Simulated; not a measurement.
Consider the ligand exchange at a B–O bond: `BOC#N` + `N[SiH](F)F` → `BN[SiH](F)F` + `N#CO`.

Gas-phase electronic energies from the program, PBE0-D4/def2-TZVP geometries. CBS: MP2 limit from def2 TZ/QZ plus the TZ coupled-cluster correction, frozen cores. This one scheme is used for every species. Functionals use def2-TZVPP. Each species was taken in one conformer, which may not be the lowest.

`BOC#N`:

Cartesian coordinates in Å:
```
B 0.528 0.820 0.208
O -0.005 -0.386 0.623
C -0.693 -1.147 -0.156
N -1.315 -1.867 -0.806
H 0.348 1.176 -0.913
H 1.136 1.404 1.044
```

`N[SiH](F)F`:

Z-matrix (Å, degrees):
```
Si
F 1 1.586
F 1 1.591 2 104.6
N 1 1.684 2 108.1 3 122.7
H 1 1.470 2 111.4 3 -115.3
H 4 1.006 1 121.4 2 160.3
H 4 1.007 1 122.6 2 -42.8
```

`BN[SiH](F)F`:

```xyz
9

B    -0.436    0.216    1.482
N     0.058   -0.526    0.397
Si    0.268    0.090   -1.189
F     1.790   -0.015   -1.617
F    -0.520   -0.813   -2.225
H    -0.544   -0.303    2.553
H    -0.740    1.360    1.305
H     0.309   -1.490    0.568
H    -0.186    1.481   -1.275
```

`N#CO`:

```xyz
4

N    -0.467   -0.557   -1.444
C    -0.158   -0.038   -0.462
O     0.174    0.604    0.607
H     0.452   -0.010    1.299
```

CCSD(T)/CBS gives -7.4 kJ/mol.

Another level gave -7.3 kJ/mol. Which?
A. CCSD/def2-TZVPP
B. LDA (SPW92)/def2-TZVPP
C. HF/def2-TZVPP
D. PBE0/def2-TZVPP

A. CCSD/def2-TZVPP -7.3, PBE0 -12.1, HF/def2-TZVPP 3.1, LDA (SPW92) -17.2 kJ/mol.

What do rigid-rotor, harmonic-oscillator terms from PBE0-D4/def2-TZVP frequencies (298.15 K, 1 bar) make of the CCSD(T)/CBS value? (Estimate.)

The program gave: ΔZPE = +1.7 kJ/mol, ΔH = -5.8 kJ/mol, ΔS = -3 J/(mol·K), ΔG = -4.8 kJ/mol. Modes under 50 cm⁻¹ make the entropy rough.

Largest T1 diagnostic among the species: 0.016.

In def2-TZVPP, CCSD(T) changes the Hartree–Fock value by −12.0 kJ/mol (the triples alone add −1.7 kJ/mol) and MP2 changes it by −11.6 kJ/mol. At CCSD(T), def2-SVP lies −8.0 kJ/mol from the extrapolated value and def2-TZVPP −1.5 kJ/mol.

CCSD(T)/CBS has its own doubt, a few kJ/mol and more with outer-core shells, so smaller differences from it don't rank the levels.

Wall-clock times of runs on species here (4 to 9 atoms): CCSD(T)/def2-SVP single point (4 runs), 1.3 to 4.8 s each on 2 threads; PBE0-D4/def2-TZVPP single point (4 runs), 1.6 to 2.9 s each on 2 threads; CCSD(T)/def2-TZVPP single point (4 runs), 2.5 s to 2.1 min each on 2 threads, plus one NVIDIA H100 GPU for one of the runs; PBE0-D4/def2-TZVP relaxation (4 runs), 15 to 32 s each on 2 threads; PBE0-D4/def2-TZVP vibrational analysis (4 runs), 22 s to 2.2 min each on 2 threads. They ran on various AMD EPYC, Arm Neoverse and Intel Xeon processors. The hosts and some GPUs were shared with other jobs. The program was a development build.
